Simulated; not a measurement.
Q: These are the eigenvalues of the occupied orbitals of an atom or ion with whole-number occupations (hartree). Calculated with a radial shooting solver on a logarithmic mesh with Libxc functionals: scalar-relativistic Kohn-Sham, r2SCAN, spin-unpolarised, spherical densities, finite nucleus; meta-GGA in the generalised Kohn-Sham scheme; Fermi nuclear charge, rms radius of each element as measured or else 0.836 A^(1/3) + 0.57 fm.

| orbital | eigenvalue |
|---|---|
| 1s | -5946.094 |
| 2s | -1175.240 |
| 2p | -921.0135 |
| 3s | -309.7386 |
| 3p | -240.9942 |
| 3d | -193.2138 |
| 4s | -85.44658 |
| 4p | -63.08082 |
| 4d | -44.78243 |
| 4f | -26.91733 |
| 5s | -20.69141 |
| 5p | -13.46052 |
| 5d | -7.02080 |
| 6s | -3.36912 |
| 6p | -1.61888 |
| 5f | -1.11245 |
| 7s | -0.39916 |
| 6d | -0.29271 |
| 7d | -0.02359 |

Which element is it, and in what charge state? The configuration may be excited.

A: Z = 105, dubnium, charge 0: Db in [Rn] 5f14 6d2 7s2 7d1. The list shows which subshells hold electrons but not how many an open one holds; the 1s level, -5946.1 hartree, gives Z - s = 109.1 by -(Z - s)^2/2, which with screening and relativity narrows Z to a few neighbours, and the depths of the outer levels then fix element, charge and occupations together.

The calculation behind this needed 0.24 s of wall time on one thread (processor not recorded).
